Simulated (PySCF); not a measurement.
**Electron correlation in S⁻ (sulfur, charge -1)**

[Ne] 3s2 3p5, 2P determinant. Computed with PySCF 2.14 in dyall-acv3z (19s12p6d4f, 113 functions), with scalar relativity by spin-free X2C-1e. Frozen: 1s2; 15 electrons correlated; the 18 highest virtual orbitals of each spin left out.

| level | correlation energy (mhartree) |
| --- | --- |
| CCSD | -488.37 |
| (T) | -11.47 |
| CCSD(T) | -499.84 |

Diagnostics: T1 = 0.0078, D1 = 0.0298, largest double amplitude 0.037.

Cost of the coupled-cluster step: 120 s of wall time on 1 thread of Neoverse-V2 (shared host), for 15 correlated electrons.
